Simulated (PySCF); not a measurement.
## Computed structure and properties of Dy(HCOO)3

System: Dy(HCOO)3 (singlet in the valence; each metal's 4f electrons, 9 of them, lie in its core potential, out of spins and levels); start: displaced along the imaginary mode (D3). Method: PySCF 2.14.0, RKS PBE0, Dy lcecp-1-SVP with ECP55, O def2-SVP, C def2-SVP, H def2-SVP; non-relativistic Hamiltonian with scalar-relativistic core potentials where named; density fitting; no spin-orbit coupling.

Input of the relaxation:

```python
mol = gto.M(atom='''
Dy    -0.00000     0.00000    -0.00000
O      2.05288     0.25001     1.09809
O      2.05289    -0.24999    -1.09809
C      2.67154     0.00001     0.00000
H      3.78147     0.00001     0.00000
O     -1.24295     1.65285     1.09809
O     -0.80994     1.90285    -1.09809
C     -1.33578     2.31362    -0.00000
H     -1.89074     3.27485    -0.00000
O     -0.80993    -1.90285     1.09809
O     -1.24294    -1.65285    -1.09809
C     -1.33577    -2.31363     0.00000
H     -1.89073    -3.27486     0.00000''',
    basis={'Dy': 'lcecp-1-SVP', 'O': 'def2-SVP', 'C': 'def2-SVP', 'H': 'def2-SVP'},
    ecp={'Dy': 'lcecp-1-SVP'},
    charge=0, spin=0)
mf = dft.RKS(mol, xc='PBE0')
mf.grids.atom_grid = (50, 194)  # f atoms: unpruned, at least (60, 302)
mf = mf.density_fit()  # fitting sets: Dy AutoAux, O def2-universal-JKFIT, C def2-universal-JKFIT, H def2-universal-JKFIT
mf.conv_tol = 1e-08; mf.max_cycle = 55
mf.kernel(dm0)  # dm0: converged density of the start geometry
# quasi-Newton relaxation in Cartesian coordinates to a largest gradient under 0.00045 Eh/bohr, steps kept in the point group
```

Run from Python with OMP_NUM_THREADS=4; the lines above give its settings. Where DIIS fails, smearing, a level shift and second-order steps follow.
It took 24 s on 4 threads of AMD EPYC 9R45 96-Core Processor (Zen 5), on a shared host, from the converged density of the start.

Course of the relaxation:

| step | energy above end (eV) | largest force component within the symmetry (eV/Å) |
| --- | --- | --- |
| 0 | 0.1509 | 1.711 |
| 1 | 0.0288 | 0.819 |
| 2 | 0.0003 | 0.066 |
| 3 | 0.0000 | 0.012 |
| 4 | 0.0000 | 0.013 |

Relaxed geometry (D3):

```xyz
13

Dy    0.0000    0.0000    0.0000
O     2.0522    0.2417    1.0710
O     2.0522   -0.2417   -1.0710
C     2.6710    0.0000    0.0000
H     3.7809    0.0000    0.0000
O    -1.2354    1.6564    1.0710
O    -0.8168    1.8981   -1.0710
C    -1.3355    2.3132    0.0000
H    -1.8905    3.2744    0.0000
O    -0.8168   -1.8981    1.0710
O    -1.2354   -1.6564   -1.0710
C    -1.3355   -2.3132    0.0000
H    -1.8905   -3.2744    0.0000
```

```csv
contact,Å
Dy1–O3 (HCOO),2.327
Dy1–O7 (HCOO),2.327
Dy1–O10 (HCOO),2.327
```

On the finer grid (75, 302):

```json
{"HOMO": "-9.00 eV", "LUMO": "-0.89 eV", "Dipole about the centre of mass": "0.00 D", "Set of Mulliken populations of Dy1 outside the core potential": "s 2.32, p 6.36, d 1.06, f 0.07", "D3(BJ) dispersion energy (not in the energies)": "-0.262 eV"}
```

```csv
atom,Mulliken (e),Löwdin (e),spin (e)
Dy1,1.19,0.67,0.00
O2,-0.42,-0.21,0.00
O3,-0.42,-0.21,0.00
C4,0.37,0.17,0.00
H5,0.06,0.03,0.00
O6,-0.42,-0.21,0.00
O7,-0.42,-0.21,0.00
C8,0.37,0.17,0.00
H9,0.06,0.03,0.00
O10,-0.42,-0.21,0.00
O11,-0.42,-0.21,0.00
C12,0.37,0.17,0.00
H13,0.06,0.03,0.00
```

The 4f levels lie in the core potential and are missing. Their spin isn't counted.

On the grid (50, 194), as all that follows. Harmonic modes: a minimum; lowest 61 cm⁻¹ (negative: unstable), highest 3079 cm⁻¹, zero-point energy 1.942 eV.

Taking off one HCOO (charge -1, singlet; the rest: singlet) in vacuum, both parts rigid, costs 9.55 eV; the small basis without counterpoise inflates it. Most of it is the attraction of opposite charges; other ways to part are cheaper, and one spin state was tried for the rest.

Rigid scan of HCOO along the line from its metal, all other atoms held (where the atom bridges, its other bond changes as well):

```
distance to the donors' midpoint (Å)  energy (eV)
                                1.75        0.845
                                1.85        0.332
                                1.95        0.073
                                2.05        0.000
                                2.15        0.059
                                2.25        0.210
                                2.45        0.679
                                2.75        1.546
                                3.15        2.667
                                3.65        3.803
```

One start shape was tried, so this needn't be the lowest isomer.

An lcecp potential fixes the number of 4f electrons, so in runs with it no electron can move into or out of that shell.
